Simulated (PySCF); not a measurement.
GeBH3O3

GeBH3O3 is a small molecule, neutral, singlet. The structure, one conformer, was relaxed in the gas phase by PBE0-D3(BJ)/def2-SVP. No frequency run checks that it is a minimum.

SMILES: OB1[O][GeH2][O]1

```xyz
8

O     2.033   -0.640   -0.632
B     0.787   -0.304   -0.242
O     0.249    0.987   -0.249
Ge   -1.266    0.220    0.402
O    -0.161   -1.208    0.232
H     2.525    0.134   -0.925
H    -2.446    0.233   -0.576
H    -1.594    0.603    1.848
```
Atom numbers follow the order of the file, from 1.

Shieldings: GIAO PBE0/pcSseg-2. Shifts are against computed references at the same level: H TMS (σ 31.24 ppm). Core levels by delta-SCF with SCAN, pcX-2 on the ionised atom and pcseg-1 elsewhere, spin-free X2C; from the vacuum level, for chosen atoms.

(1) Give the NMR and core-level values of the distinct atoms.

(2) Which of O1, O3, O5 holds its core electrons tightest, and by how much against the loosest?

(3) By CAM-B3LYP/def2-SVPD (TDDFT singlets, Tamm-Dancoff triplets, ionisation by delta-SCF), where does absorption start, and what does vertical ionisation take?

## Answers

(1) 
```
atoms   bonded to  σ (ppm)  δ (ppm)  core level (eV)
   O1   1 B + 1 H    244.9        -        1s 539.23
   B2         3 O     78.0        -        1s 198.11
   O3  1 B + 1 Ge    200.7        -        1s 537.82
  Ge4   2 O + 2 H   1309.2        -                -
   O5  1 B + 1 Ge    203.0        -        1s 537.78
   H6         1 O    28.28     2.96                -
H7 H8        1 Ge    25.21     6.03                -
```

Values are those of this one static structure; atoms that internal rotation interchanges would show their mean in an NMR spectrum.

(2) O1 (bonded to 1 B + 1 H), by 1.45 eV over O5 (bonded to 1 B + 1 Ge).

(3) The lowest singlet lies at 6.80 eV (f 0.008), the strongest of the first 6 at 8.00 eV (f 0.043), the lowest triplet at 6.52 eV; vertical ionisation takes 11.47 eV.

Shieldings and excitations lack spin-orbit coupling, which matters at and next to atoms heavier than Zn.

Run times: 3 timed runs behind this (inputs of 8 atoms) took 15 to 95 s of wall time each, on one thread of Arm Neoverse V1. Among them: PBE0/pcSseg-2 NMR shielding, 26 s; TDDFT CAM-B3LYP/def2-SVPD, 95 s. The times give a sense of scale, and aren't a controlled comparison. The hosts were shared, so the times are rough.
